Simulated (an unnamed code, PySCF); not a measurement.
Al2(mu-H)2(Br)4 (Al2Br4H2), SMILES [Br][AlH][Br].[Br][AlH][Br] (of the two monomers; the molecule is their bridged dimer), neutral, multiplicity 1.

Geometry: PBE-D3(BJ)/def2-SVP. The isomer is the one that the SMILES or the coordinates give; other isomers of the formula were not compared.

Vertical ionisation energy (IE) and electron affinity (EA) in eV. Rows of orbital energies are one-electron estimates. Where ΔSCF, EOM or ADC give a negative EA the extra electron is unbound and the value depends on the basis.

```json
[
 {"level": "−ε(HOMO), −ε(LUMO), ωB97X/def2-TZVP (PySCF)", "IE": "11.07", "EA": "-0.04"},
 {"level": "−ε(HOMO), −ε(LUMO), PBE/def2-TZVP (PySCF)", "IE": "7.48", "EA": "2.83"},
 {"level": "ΔSCF, PBE0/def2-SVPD (unnamed code), final states of multiplicity 2 and 2", "IE": "[?]", "EA": "[?]"},
 {"level": "ΔSCF, PBE/def2-SVPD (unnamed code), final states of multiplicity 2 and 2", "IE": "9.70", "EA": "0.92"}
]
```

Problem. Some entries are withheld; supply them. (An estimate is asked for; the answer gives what the named calculation found.)

Solution. 
- ΔSCF, PBE0/def2-SVPD (unnamed code), final states of multiplicity 2 and 2, IE: 10.35
- ΔSCF, PBE0/def2-SVPD (unnamed code), final states of multiplicity 2 and 2, EA: 0.75

Problem. What vertical singlet–triplet gap does ΔSCF give with PBE0/def2-SVPD (unnamed code) and with PBE/def2-SVPD (unnamed code)? (An estimate is asked for; the answer gives what the named calculation found.)

Solution. 5.44 and 4.65 eV (triplet above singlet where positive).
